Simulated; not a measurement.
Problem. Coulomb parameter of the 3d shell of the chromium ion Cr3+ in the model configuration [Ar] 3d2 4s1, as a second difference U = [E(n + 1) + E(n - 1) - 2 E(n)] / (1)^2 with all orbitals relaxed. "Bare": the charge of the atom changes with n. "Screened": the 4s shell takes up the change at fixed total charge, which measures U(3d,3d) + U(4s,4s) - 2 U(3d,4s). Method: Dirac Kohn-Sham, PBE, spin-unpolarised, spherical densities, finite nucleus; open shells are shared between the two j in proportion to 2j + 1; Fermi nuclear charge, rms radius 3.6452 fm; computed with a radial shooting solver on a logarithmic mesh with Libxc functionals. Estimate both.

Solution. U(bare) = 18.773 eV, U(screened by 4s) = 4.647 eV.

Run times: 5 timed runs behind this needed 0.11 to 0.12 s of wall time each (median 0.12 s), on one thread (processor not recorded).
